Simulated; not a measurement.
Molecule: CNO, net charge 0, doublet state. SMILES: [N]=C=O
Geometry from a B3LYP-D3(BJ)/def2-TZVP optimisation:
```
C
O 1 1.1754
N 1 1.2216 2 180.00
```
Charge 0, spin multiplicity 2.

Wanted: atomisation energy, in kcal/mol. Conventions: no spin-orbit coupling; atomisation electronic, to ground-state atoms; no dispersion term unless named; valence correlation only; UHF or UKS for open shells; non-relativistic. Basis-set limits of correlation are two-point, X^-3; Hartree-Fock from the larger set. Ab initio and DFT rows: single points at B3LYP-D3(BJ) geometries. A UHF reference is markedly spin-contaminated in at least one set, which strains HF and MP2.

| species | coefficient | E at HF/STO-3G, Eh | E at PBE/def2-TZVPD, Eh |
|---|---|---|---|
| [N]=C=O | -1 | -164.91633 | -167.89593 |
| C atom | +1 | -37.19839 | -37.79605 |
| N atom | +1 | -53.71901 | -54.53224 |
| O atom | +1 | -73.80415 | -75.01069 |

Coupled cluster is a level with limits of its own, used here on species with T1 under 0.025 (0.045 for open shells) and stable references: CCSD(T)/CBS(cc-pVTZ,cc-pVQZ). Value to compare with, CCSD(T)/CBS(cc-pVTZ,cc-pVQZ): 315.0 kcal/mol. 1 Eh = 627.5095 kcal/mol.

Q: Compute it at each level from the table, and compare with CCSD(T)/CBS(cc-pVTZ,cc-pVQZ).

A: 
- HF/STO-3G: the sum of coefficient times E is 0.19478 Eh, or 122.23 kcal/mol. Result: 122.2 kcal/mol. Its difference against CCSD(T)/CBS(cc-pVTZ,cc-pVQZ) is -192.8 kcal/mol.
- PBE/def2-TZVPD: the sum of coefficient times E is 0.55695 Eh, or 349.49 kcal/mol. Result: 349.5 kcal/mol. Its difference against CCSD(T)/CBS(cc-pVTZ,cc-pVQZ) is 34.5 kcal/mol.
